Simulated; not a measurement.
Program: an electronic-structure code. Geometries: PBE0-D4/def2-TZVP. ΔE: electronic, gas phase. CBS: MP2 limit from def2 TZ/QZ plus the TZ coupled-cluster correction, frozen cores. This one scheme is used for every species. Functionals use def2-TZVPP. B3LYP here is the variant with VWN-RPA as its local correlation; programs differ in this.

`Cl[C@H]1C[Si@@H]1Cl` + CH₄ → `C[Si@H]1C[C@H]1Cl` + HCl  (formal exchange of groups at the Si–Cl bond)

| level | ΔE (kJ/mol) | difference from CCSD(T)/CBS |
| --- | --- | --- |
| PBE-D4 | 90.9 | -0.6 |
| r2SCAN-D4 | 95.8 | 4.3 |
| PBE0-D4 | 91.2 | -0.3 |
| ωB97X-V | 92.1 | 0.6 |
| ωB97M-V | 91.9 | 0.4 |
| PBE | 92.4 | 0.9 |
| r2SCAN | 96.4 | 4.9 |
| B3LYP | 96.8 | 5.3 |
| HF/def2-TZVPP | 102.0 | 10.5 |
| MP2/def2-TZVPP | 93.2 | 1.7 |
| SCS-MP2/def2-TZVPP | 93.9 | 2.4 |
| CCSD(T)/def2-TZVPP | 89.0 | -2.5 |
| MP2/def2-QZVPP | 94.6 | 3.1 |
| SCS-MP2/def2-QZVPP | 95.4 | 3.9 |
| HF/CBS(def2) | 102.0 | 10.5 |
| MP2/CBS(def2) | 95.7 | 4.2 |
| CCSD(T)/CBS | 91.5 | 0 |

Largest T1 diagnostic among the species: 0.010.

In def2-TZVPP, CCSD(T) changes the Hartree–Fock value by −13.0 kJ/mol (the triples alone add −0.4 kJ/mol) and MP2 changes it by −8.8 kJ/mol.

CCSD(T)/CBS has its own doubt, a few kJ/mol and more with outer-core shells, so smaller differences from it don't rank the levels.

Wall times of runs on species here (2 to 12 atoms): B97M-V/def2-TZVPP single point (3 runs), 0.7 to 8.5 s each; CCSD(T)/def2-TZVPP single point (4 runs), 0.25 s to 3.3 min each. They ran on 2 to 4 threads of Arm Neoverse V1 or Arm Neoverse V2 (where recorded). Some hosts were shared, so the times are rough. The program was a development build.
